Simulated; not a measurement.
Reactions of C$_{4}$H$_{8}$BF (`BCC(C)=CF`).

Isolated molecules relaxed with PBE0-D4/def2-TZVP; ΔE leaves out vibrations. CCSD(T)/CBS adds triple-zeta CCSD(T) − MP2 to the extrapolated MP2 energy (def2 sets, frozen cores). This one scheme is used for every species. Double bonds are as drawn, so ΔE can hold a change between cis and trans. DFT in def2-TZVPP. B3LYP here is the variant with VWN-RPA as its local correlation; programs differ in this. def2 core potentials past Kr. For Br, Ga, Sb outer-core shells are correlated without core-valence functions, which leaves a few kJ/mol of doubt a bond. Scalar relativity is left out up to krypton. One conformer a species, not always the lowest. Close contacts that the SMILES don't draw, and that count in the energies: O···B 1.68 Å in `BCO`.

```json
{"reaction": "`BC/C(C)=C\\F` + H₂O → `BCO` + `C/C=C\\F`", "B2PLYP (kJ/mol)": "61", "r2SCAN-D4 (kJ/mol)": "68", "B3LYP-D4 (kJ/mol)": "63", "CCSD(T)/CBS(def2) (kJ/mol)": "74"}
{"reaction": "`BC/C(C)=C\\F` + `C[SiH2]N` → `BCN[SiH2]C` + `C/C=C\\F`", "B2PLYP (kJ/mol)": "47", "r2SCAN-D4 (kJ/mol)": "58", "B3LYP-D4 (kJ/mol)": "42", "CCSD(T)/CBS(def2) (kJ/mol)": "53"}
{"reaction": "`BC/C(C)=C\\F` + HBr → `C/C(Br)=C\\F` + `BC`", "B2PLYP (kJ/mol)": "17", "r2SCAN-D4 (kJ/mol)": "28", "B3LYP-D4 (kJ/mol)": "17", "CCSD(T)/CBS(def2) (kJ/mol)": "24"}
{"reaction": "`BC/C(C)=C\\F` + `[OH][GaH2]` → `B[O][GaH2]` + `CC(C)=CF`", "B2PLYP (kJ/mol)": "-142", "r2SCAN-D4 (kJ/mol)": "-126", "B3LYP-D4 (kJ/mol)": "-142", "CCSD(T)/CBS(def2) (kJ/mol)": "-130"}
{"reaction": "`BC/C(C)=C\\F` + `CCCO` → `BOCCC` + `CC(C)=CF`", "B2PLYP (kJ/mol)": "-158", "r2SCAN-D4 (kJ/mol)": "-143", "B3LYP-D4 (kJ/mol)": "-158", "CCSD(T)/CBS(def2) (kJ/mol)": "-149"}
{"reaction": "`BC/C(C)=C\\F` + `[SiH3][SbH2]` → `[BH2][SbH][SiH3]` + `CC(C)=CF`", "B2PLYP (kJ/mol)": "-16", "r2SCAN-D4 (kJ/mol)": "-6", "B3LYP-D4 (kJ/mol)": "-14", "CCSD(T)/CBS(def2) (kJ/mol)": "-17"}
{"reaction": "`BC/C(C)=C\\F` + `CC=N` → `BN=CC` + `CC(C)=CF`", "B2PLYP (kJ/mol)": "-129", "r2SCAN-D4 (kJ/mol)": "-124", "B3LYP-D4 (kJ/mol)": "-135", "CCSD(T)/CBS(def2) (kJ/mol)": "-116"}
{"reaction": "`BC/C(C)=C\\F` + `[CH3][Al]([CH3])[NH2]` → `B[NH][Al]([CH3])[CH3]` + `CC(C)=CF`", "B2PLYP (kJ/mol)": "-136", "r2SCAN-D4 (kJ/mol)": "-123", "B3LYP-D4 (kJ/mol)": "-136", "CCSD(T)/CBS(def2) (kJ/mol)": "-129"}
{"reaction": "`BC/C(C)=C\\F` + dimethylamine → `BN(C)C` + `CC(C)=CF`", "B2PLYP (kJ/mol)": "-166", "r2SCAN-D4 (kJ/mol)": "-154", "B3LYP-D4 (kJ/mol)": "-166", "CCSD(T)/CBS(def2) (kJ/mol)": "-161"}
```

Largest T1 diagnostic: 0.016, for `B[O][GaH2]`.

Wall-clock times of runs on species here (2 to 15 atoms): PBE0-D4/def2-TZVPP single point (22 runs), 0.2 to 6 s each; B3LYP-D4/def2-TZVPP single point (22 runs), 0.25 to 9.5 s each; r2SCAN-D4/def2-TZVPP single point (22 runs), 0.45 to 10 s each; PBE0-D4/def2-TZVP relaxation (22 runs), 0.8 s to 2.6 min each; CCSD(T)/def2-TZVPP single point (22 runs), 0.3 s to 18 min each; PBE0-D4/def2-TZVP vibrational analysis (16 runs), 0.8 s to 5 min each. They ran on 2 to 4 threads of various AMD EPYC, Arm Neoverse and Intel Xeon processors (where recorded). Some hosts were shared, and the program was a development build.
